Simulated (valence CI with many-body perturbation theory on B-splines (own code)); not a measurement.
## Sg101+: what the settings do

Calculated by valence CI with perturbative core correlation (CI+MBPT): three valence electrons over a frozen Dirac-Fock core [He], radial functions for each j: 6 s, 6 p, 5 d, 3 f, 1 g, with the one-electron correlation potential Σ1, the two-electron term Σ2, the three-electron term Σ3, Breit, model QED; selected CI, second order for the rest, scaled by the run's own slope (own B-spline code, finite nucleus).

No measured spectrum was set against this ion. As an estimate, large intervals hold to a few tenths of a per cent, small ones and those within an open d or f shell to about a per cent.

The reference run has the lowest level (2s^2 2p1/2) J=1/2 and an ionisation energy of 45677.7 eV. Its largest variational space holds 3098 state functions.

Levels are named by their leading jj configuration (3d3/2^4 stands for four electrons in 3d with j = 3/2), which in mixed levels can hold well under half, so a name can repeat and another be missing. Letters in brackets count levels of one name in rising energy.

Changed runs:
A. screening of Σ1 on → off
B. logarithmic knot step 0.27 → 0.2
C. size limit of the variational space 10000 → 1500; scale of Σ1 1 → 1.1
D. box radius (bohr) 0.57224 → 0.25 (bad on purpose)

Excitation energies of the reference run in eV, and shifts in cm⁻¹:

```
                     Level  Reference        A        B      C       D
        (2s 2p1/2^2) J=1/2        508     -3.2      -64   -647    -154
        (2s^2 2p3/2) J=3/2       8442     +2.9      +32   +631     +16
(2s 2p1/2 2p3/2) J=3/2 [a]       8787     -0.3      -31   -8.5    -353
    (2s 2p1/2 2p3/2) J=5/2       8826     -0.3      -30    -10    -632
(2s 2p1/2 2p3/2) J=3/2 [b]       8963     -0.3      -31   -8.9    -422
    (2s 2p1/2 2p3/2) J=1/2       8967     -0.3      -30   -9.0    -315
     (2p1/2^2 2p3/2) J=3/2       9475     -3.5      -85   -644    -334
        (2s 2p3/2^2) J=5/2      17256     +2.6     +1.9   +637    -403
        (2s 2p3/2^2) J=1/2      17444     +2.6     +1.7   +638     -20
        (2s 2p3/2^2) J=3/2      17445     +2.6     +1.5   +637    -257
     (2p1/2 2p3/2^2) J=3/2      17825     -0.6      -53    -18    -509
     (2p1/2 2p3/2^2) J=5/2      17839     -0.7      -53    -18    -711
    Ionisation energy (eV)    45677.7  -0.0004  +0.0043  +0.11  -0.029
```

Cost: 5 timed runs behind this needed 4.4 to 7.9 s of wall time each (median 6.1 s), on one thread of Intel Xeon Platinum 8259CL (Skylake/Cascade Lake). The hosts were shared with other jobs.
